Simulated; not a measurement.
## What each rung costs, and what it gives

Saddle point of CH8O2Si, singlet (CH₆OSi ([CH3][SiH2][OH]) + H₂O → SiH₄O₂ ([OH][SiH2][OH]) + CH₄; bonds formed: Si1–O7, C2–H6; bonds broken: Si1–C2, H6–O7), PBE0-D4/def2-TZVP structure:

```json
{"atom": "Si1", "x (Å)": "-0.6816", "y (Å)": "0.5067", "z (Å)": "0.2194"}
{"atom": "C2", "x (Å)": "0.4751", "y (Å)": "-1.3113", "z (Å)": "0.3450"}
{"atom": "H3", "x (Å)": "-1.7751", "y (Å)": "0.4134", "z (Å)": "-0.7933"}
{"atom": "H4", "x (Å)": "-1.3514", "y (Å)": "-0.0240", "z (Å)": "1.4449"}
{"atom": "O5", "x (Å)": "-0.1990", "y (Å)": "1.9340", "z (Å)": "0.8799"}
{"atom": "H6", "x (Å)": "0.6808", "y (Å)": "-0.3685", "z (Å)": "-0.5986"}
{"atom": "O7", "x (Å)": "0.5982", "y (Å)": "0.7305", "z (Å)": "-1.2043"}
{"atom": "H8", "x (Å)": "0.8448", "y (Å)": "-1.1835", "z (Å)": "1.3617"}
{"atom": "H9", "x (Å)": "-0.3951", "y (Å)": "-1.9690", "z (Å)": "0.3414"}
{"atom": "H10", "x (Å)": "1.2641", "y (Å)": "-1.8265", "z (Å)": "-0.2234"}
{"atom": "H11", "x (Å)": "0.3535", "y (Å)": "2.4581", "z (Å)": "0.2954"}
{"atom": "H12", "x (Å)": "0.1856", "y (Å)": "0.6402", "z (Å)": "-2.0684"}
```

Barriers are electronic and count from the start structure reached by relaxing down the imaginary mode.

Basis: as named in each row; cores frozen in the correlated methods. B3LYP uses VWN-RPA correlation. Extrapolation: Hartree–Fock as exp(−7.88 √X), correlation as X^−2.97.

Times are rough, for one single point on 4 threads of a shared host (Arm Neoverse V1).

The estimate by CCSD(T) at an estimated basis limit (MP2 extrapolated from triple and quadruple zeta, plus CCSD(T) − MP2 in triple zeta) is 48.18 kcal/mol.

| method | basis | time (s) | barrier (kcal/mol) | method less estimate |
| --- | --- | --- | --- | --- |
| HF | STO-3G | under 1 | 92.86 | 44.69 |
| PBE-D4 | STO-3G | under 1 | 41.79 | -6.39 |
| SPW92 | def2-SVP | under 1 | 29.96 | -18.21 |
| B3LYP-D4 | 6-31G | under 1 | 51.47 | 3.29 |
| PBE-D4 | def2-SVP | under 1 | 38.41 | -9.77 |
| PBE0-D4 | def2-SVP | under 1 | 43.67 | -4.50 |
| SPW92 | def2-TZVPP | 1 | 32.01 | -16.17 |
| PBE-D4 | def2-TZVPP | 2 | 40.05 | -8.13 |
| BLYP-D4 | def2-TZVPP | 2 | 44.91 | -3.27 |
| B3LYP-D4 | def2-TZVPP | 2 | 47.83 | -0.34 |
| BHLYP-D4 | def2-TZVPP | 2 | 52.67 | 4.49 |
| PBE0-D4 | def2-TZVPP | 2 | 44.27 | -3.91 |
| CAM-B3LYP-D4 | def2-TZVPP | 2 | 48.26 | 0.08 |
| r2SCAN-D4 | def2-TZVPP | 3 | 42.29 | -5.89 |
| wB97M-V | def2-SVP | 4 | 44.94 | -3.24 |
| CCSD(T) | def2-SVP | 4 | 51.72 | 3.54 |
| r2SCAN0-D4 | def2-TZVPP | 4 | 45.37 | -2.81 |
| B2PLYP | def2-TZVPP | 5 | 48.68 | 0.50 |
| RPA on PBE | def2-TZVPP | 5 | 48.02 | -0.16 |
| PBE-QIDH | def2-TZVPP | 5 | 46.73 | -1.45 |
| wB97X-V | def2-TZVPP | 7 | 47.37 | -0.80 |
| B97M-V | def2-TZVPP | 8 | 46.64 | -1.54 |
| wB97M-V | def2-TZVPP | 8 | 46.11 | -2.07 |
| MP2 | def2-QZVPP | 20 | 46.20 | -1.97 |
| CCSD(T) | def2-TZVPP | 120 | 48.35 | 0.17 |

All methods are single points on the PBE0-D4 structures.

T1 diagnostic: at most 0.012.

Labels in which every atom is bracketed show which atoms are joined, not bond orders.
